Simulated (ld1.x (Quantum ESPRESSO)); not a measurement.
**Building the TM potential for polonium (Po) (PBE, scalar-relativistic).**

| Property | Result |
| --- | --- |
| Element | Po |
| Generator | ld1.x (Quantum ESPRESSO) 7.5 |
| Type | norm-conserving Troullier–Martins (Kleinman–Bylander form) |
| Functional | PBE |
| Relativity | scalar-relativistic |
| Frozen core | [Xe] 4f14 5d10 |
| Valence charge | 6 |
| Reference configuration | 6s2 6p4 |
| Partial waves | 6s (bound): rc 1.95 bohr; 6p (bound): rc 2.35 bohr; 6d channel at -0.05 Ry: rc 2.00 bohr |
| Local potential | all-electron potential smoothed inside 1.60 bohr (lloc = -1) |
| Core correction | none |

All-electron outer shells of the reference configuration (PBE, scalar-relativistic, ld1.x):

```tsv
shell	level (eV)	outermost node (bohr)	outermost maximum (bohr)
5p	-106.19	0.47	0.83
5d	-33.23	0.50	0.99
6s	-16.91	0.96	1.79
6p	-5.62	1.11	2.30
```

Calculated quality:

```
Cutoffs needed      : 30 Ry and 40 Ry (the cutoffs (Ry, on a coarse ladder) from which the occupation-weighted sum of valence levels, in a spherical-Bessel basis at the reference potential, stays within 10 and 1 mRy of its value at 400 Ry)
Ghost test          : ghost states, extra bound levels that the all-electron valence spectrum of the same l lacks: d at -146.7 eV, s at -104.8 eV, p at -14.8 eV; a true bound ghost makes a file unfit for plane-wave use (spherical-Bessel basis up to 400 Ry, 20 bohr box)
Configuration tests : 3 of 7 tests not solved or not reliable; not counted: 6s2 6p2 (solver errors, printed error -13.9 eV); 6s2 6p1 (solver errors, printed error -595 meV); 6s1 6p4 (solver errors, printed error -104 eV)
```

Generation and tests took about 3.1 s on one core of a shared server CPU.
